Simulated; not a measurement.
Results of a calculation; reference values are marked as such.
All-electron atom: Rf V in [Xe] 4f14 5d10 5f14 6s1 6p6 7s1 (not the ground configuration). Level of theory: Dirac Kohn-Sham, exchange-only LDA, spin-unpolarised, spherical densities, point nucleus (a radial shooting solver on a logarithmic mesh with Libxc functionals).

X-ray form factor f0, the Fourier transform of the density (f0(0) = 100):

| sin(theta)/lambda (1/angstrom) | f0 (electrons) |
|---|---|
| 0.05 | 99.139 |
| 0.1 | 96.719 |
| 0.15 | 93.143 |
| 0.2 | 88.874 |
| 0.25 | 84.298 |
| 0.3 | 79.686 |
| 0.4 | 70.986 |
| 0.5 | 63.463 |
| 0.6 | 57.207 |
| 0.8 | 47.737 |
| 1 | 40.977 |
| 1.25 | 34.705 |
| 1.5 | 29.721 |
| 2 | 21.923 |

The calculation behind this took 0.29 s on one thread (processor not recorded).
